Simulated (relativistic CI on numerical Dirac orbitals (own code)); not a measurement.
## Energy levels of Th LIX

Method of calculation: Dirac-Coulomb-Breit CI, separate exchange-only KLI orbitals for each configuration, a model potential for QED, unscaled Slater integrals (own radial code, finite nucleus).

CI space (outside the closed core [Ar] 3d10): 4s2 4p2, 4s 4p3, 4s2 4p 4d, 4p4, 4s2 4d2, 4s2 4p 4f, 4s 4p2 4d, 4s2 4f2, 4s 4p2 4f, 4p2 4d2, 4s2 4d 4f, 4p3 4d, 4s 4p 4d2, 4p2 4f2, 4p3 4f, 4s 4p 4d 4f, 4s 4p 4f2, 4p2 4d 4f, 4s2 4d 5s, 4s2 4p 5s, 4s2 4f 5s, 4s2 4p 5p, 4p3 5s, 4s 4p 4d 5s, 4s2 4p 5d, 4s 4p2 5s, 4s 4p 4f 5s, 4p2 4d 5s, 4s2 4p 5f, 4s 4p2 5p, 4s2 4p 5g, 4p2 4f 5s, 4s 4p2 5d, 4s2 5s2, 4s 4p2 5f, 4s2 4p 6s. Levels of other configurations are missing.

The lowest level is 4s2 4p2 3P_0, with 68 % of that term; Hund's rules for 4s2 4p2 give 3P with J = 0, in agreement.

| No. | Configuration | Term | J | E (eV) | % | Landé g | jj configuration (%) |
| --- | --- | --- | --- | --- | --- | --- | --- |
| 1 | 4s2 4p2 | 3P | 0 | 0.000 | 68 |  | 4p1/2^2 (100) |
| 2 | 4s2 4p2 | 3P | 1 | 270.206 | 100 | 1.493 | 4p1/2 4p3/2 (100) |
| 3 | 4s2 4p2 | 1D | 2 | 275.921 | 65 | 1.165 | 4p1/2 4p3/2 (99) |
| 4 | 4s 4p3(2P°) | 3P° | 2 | 410.840 | 47 | 1.524 | 4s 4p3/2 (98) |
| 5 | 4s 4p3(2D°) | 3D° | 1 | 430.759 | 31 | 1.099 | 4s 4p3/2 (94) |
| 6 | 4s2 4p 4d | 3F° | 2 | 481.139 | 75 | 0.755 | 4p1/2 4d3/2 (99) |
| 7 | 4s2 4p 4d | 3D° | 1 | 507.799 | 49 | 0.846 | 4p1/2 4d3/2 (94) |
| 8 | 4s2 4p2 | 3P | 2 | 550.532 | 65 | 1.318 | 4p3/2^2 (99) |
| 9 | 4s2 4p 4d | 3P° | 2 | 551.428 | 46 | 1.288 | 4p1/2 4d5/2 (98) |
| 10 | 4s2 4p 4d | 3F° | 3 | 552.615 | 50 | 1.108 | 4p1/2 4d5/2 (99) |
| 11 | 4s2 4p2 | 1S | 0 | 562.919 | 68 |  | 4p3/2^2 (99) |
| 12 | 4s 4p2(1S)<2S> 4d | 3D | 1 | 623.763 | 45 | 0.453 | 4s 4p1/2^2 4d3/2 (99) |
| 13 | 4s 4p2(1S)<2S> 4d | 3D | 2 | 629.101 | 30 | 1.127 | 4s 4p1/2^2 4d3/2 (98) |
| 14 | 4s 4p3(2D°) | 3D° | 2 | 675.236 | 49 | 1.547 | 4s 4p1/2 4p3/2^2 (97) |
| 15 | 4s 4p3(2D°) | 3D° | 3 | 687.566 | 97 | 1.319 | 4s 4p1/2 4p3/2^2 (97) |
| 16 | 4s 4p2(1S)<2S> 4d | 3D | 3 | 690.505 | 35 | 1.342 | 4s 4p1/2^2 4d5/2 (97) |
| 17 | 4s 4p3(2P°) | 3P° | 0 | 695.156 | 95 |  | 4s 4p1/2 4p3/2^2 (95) |
| 18 | 4s 4p2(3P)<4P> 4d | 3F | 2 | 701.525 | 27 | 1.031 | 4s 4p1/2^2 4d5/2 (97) |
| 19 | 4s 4p3(2P°) | 3P° | 1 | 705.997 | 44 | 1.297 | 4s 4p1/2 4p3/2^2 (95) |
| 20 | 4s 4p3(2D°) | 1D° | 2 | 707.976 | 70 | 1.084 | 4s 4p1/2 4p3/2^2 (91) |
| 21 | 4s 4p3(4S°) | 3S° | 1 | 710.253 | 37 | 1.343 | 4s 4p1/2 4p3/2^2 (98) |
| 22 | 4s2 4p 4d | 3D° | 2 | 773.947 | 49 | 1.051 | 4p3/2 4d3/2 (91) |
| 23 | 4s2 4p 4d | 3F° | 3 | 775.950 | 47 | 1.085 | 4p3/2 4d3/2 (96) |
| 24 | 4s2 4p 4d | 3P° | 0 | 776.370 | 95 |  | 4p3/2 4d3/2 (95) |
| 25 | 4s2 4p 4d | 3P° | 1 | 776.400 | 54 | 1.103 | 4p3/2 4d3/2 (95) |
| 26 | 4s2 4p 4f | 3G | 3 | 778.830 | 72 | 0.818 | 4p1/2 4f5/2 (98) |
| 27 | 4s2 4p 4f | 3F | 2 | 787.239 | 46 | 0.876 | 4p1/2 4f5/2 (98) |
| 28 | 4s2 4p 4f | 3D | 3 | 801.170 | 51 | 1.196 | 4p1/2 4f7/2 (97) |
| 29 | 4s2 4p 4f | 3G | 4 | 801.444 | 42 | 1.079 | 4p1/2 4f7/2 (98) |
| 30 | 4s2 4p 4d | 3F° | 4 | 816.025 | 99 | 1.242 | 4p3/2 4d5/2 (99) |
| 31 | 4s2 4p 4d | 3P° | 2 | 823.367 | 44 | 1.233 | 4p3/2 4d5/2 (97) |
| 32 | 4s2 4p 4d | 3D° | 3 | 840.282 | 61 | 1.204 | 4p3/2 4d5/2 (96) |
| 33 | 4s2 4p 4d | 1P° | 1 | 844.536 | 63 | 1.069 | 4p3/2 4d5/2 (97) |
| 34 | 4p4 | 3P | 2 | 847.765 | 58 | 1.301 | 4p3/2^2 (86) |
| 35 | 4p4 | 1S | 0 | 858.666 | 55 |  | 4p3/2^2 (85) |
| 36 | 4s 4p2(3P)<4P> 4d | 5D | 0 | 880.910 | 81 |  | 4s 4p1/2 4p3/2 4d3/2 (94) |
| 37 | 4s 4p2(3P)<4P> 4d | 5D | 1 | 881.122 | 52 | 1.131 | 4s 4p1/2 4p3/2 4d3/2 (99) |
| 38 | 4s 4p2(3P)<4P> 4d | 5F | 2 | 882.018 | 43 | 1.081 | 4s 4p1/2 4p3/2 4d3/2 (94) |
| 39 | 4s 4p2(3P)<4P> 4d | 5F | 3 | 885.836 | 43 | 1.131 | 4s 4p1/2 4p3/2 4d3/2 (97) |
| 40 | 4s 4p2(1D)<2D> 4d | 3G | 4 | 897.316 | 31 | 1.162 | 4s 4p1/2 4p3/2 4d3/2 (95) |
| 41 | 4s 4p2(3P)<2P> 4d | 3F | 2 | 907.245 | 64 | 0.914 | 4s 4p1/2 4p3/2 4d3/2 (93) |
| 42 | 4s 4p2(3P)<4P> 4d | 3D | 3 | 911.883 | 31 | 1.247 | 4s 4p1/2 4p3/2 4d3/2 (94) |
| 43 | 4s 4p2(1D)<2D> 4d | 3P | 1 | 912.913 | 21 | 1.366 | 4s 4p1/2 4p3/2 4d3/2 (97) |
| 44 | 4s 4p2(1D)<2D> 4d | 3D | 2 | 914.210 | 30 | 1.385 | 4s 4p1/2 4p3/2 4d3/2 (93) |
| 45 | 4s 4p2(3P)<2P> 4d | 3D | 1 | 916.163 | 39 | 1.135 | 4s 4p1/2 4p3/2 4d3/2 (97) |

Energies count from the lowest computed level; ° marks odd parity. Percentages are summed over parent terms; the parents shown are those of the largest component, closed shells are left out there, and <> holds an intermediate term. Filled j subshells are mostly left out of the jj labels.

The mean weight of the leading LS term, summed over parents, in these 45 levels is 55 %, and that of the leading jj configuration (from the same eigenvectors) 96 %, so jj coupling describes them better and the LS labels are nominal.

At this charge energies of transitions that change n are usually good to better than 1 %, and those within a shell (Δn = 0) to a few per cent.

LS names give the leading component of a level, which can be under half, so a name can repeat, a term be missing and a line seem to break the LS rules.

The calculation behind this needed 3.2 s on one thread (processor not recorded).
